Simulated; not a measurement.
A geometry optimisation was started from the structure below. TiF4, start shape: square planar.

```xyz
5

Ti     0.0000     0.0000     0.0000
F      2.1354     0.0000     0.0000
F      0.0000     2.1354     0.0000
F     -2.1354     0.0000     0.0000
F      0.0000    -2.1354     0.0000
```
Charge 0, spin multiplicity 1.

Q: Does this structure survive relaxation with PBE0/def2-TZVP, restricted, and what comes out?

A: After 7 energy evaluations the energy has fallen by 114.1 kcal/mol and the intended bonds are there, in a shape that is square planar. The end point (D4h): first-order saddle, 207i cm⁻¹. The lowest imaginary mode moves mainly F2, F3, F4, F5. The symmetry of the start probably held the run here.
Displaced along the imaginary mode, the structure relaxes by a further 56.5 kcal/mol and now the bonds are those of the previous point, in a shape that is tetrahedral (now against before: sorted bond angles differing by up to 71°). The end point (Td): minimum.

Final distances Ti1–F2 1.740 Å, Ti1–F3 1.740 Å, Ti1–F4 1.740 Å, Ti1–F5 1.740 Å; angles at Ti1 109, 109, 109, 109, 109, 109°.

Bonds are judged by distance (1.2 times the sum of covalent radii, 1.32 for bridging hydrogen, 1.5 where pieces are held stiffly; atoms across a flat four-ring of two O, N, S or halogen bridges, and doubly bridged s-block atoms, are not joined).
